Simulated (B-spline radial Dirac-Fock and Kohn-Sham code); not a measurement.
Ionisation of each subshell: No⁹⁵⁺

System: the No⁹⁵⁺ ion, [He] 2s2 2p3; nuclear rms radius 5.8989 fm (A = 259).

Input file task.json (cfg lists n, l and occupation; rrms is the nuclear radius in fm):

```json
{"items": [{
  "Z": 102,
  "q": 95,
  "cfg": [[1, 0, 2], [2, 0, 2], [2, 1, 3]],
  "A": 259,
  "rrms": 5.8989,
  "do": ["binding"]
}]}
```

Run with: `python xray_run.py task.json out`

The computed values come from a radial atomic solver: relaxed Dirac-Fock hole states (ΔSCF) with Breit and QED corrections and a finite nucleus. Correlation and solid-state effects are left out. Energies are counted from the vacuum level.

All terms are in eV, carry their sign (relaxation lowers the binding energy) and add up to the binding energy; ⟨r⟩ is the mean radius of the orbital in the initial state.

| subshell | −ε (Koopmans) | relaxation | Gaunt | retardation | self-energy | vacuum polarisation | binding energy | ⟨r⟩ (bohr) |
| --- | --- | --- | --- | --- | --- | --- | --- | --- |
| 1s | 163118.0 | -20.21 | -626.14 | 34.77 | -533.15 | 156.79 | 162130.0 | 0.012 |
| 2s | 40722.7 | -2.09 | -79.96 | 6.11 | -99.57 | 28.69 | 40575.8 | 0.047 |
| 2p | 35593.3 | -2.22 | -91.00 | 19.54 | -13.42 | 1.60 | 35507.8 | 0.048 |

For the deepest level, K (1s), the Breit terms make up -0.365 % of the binding energy, QED -0.232 % and orbital relaxation -0.012 %.

Going to the tabulated ground configuration of the next ion removes an electron from L2,3 (2p), computed at 35507.8 eV. NIST lists 33200 ± 400 eV as the ionisation energy of this species (theoretical), -2307.83 eV from the computed value. Where a p, d or f shell is open in either ion the computed value averages over both j values and all terms, while the table refers to the lowest levels; that difference holds spin-orbit splitting (largest in heavy or highly charged ions), term energies where several electrons share open shells, and correlation, and it can reach 10 % or more.
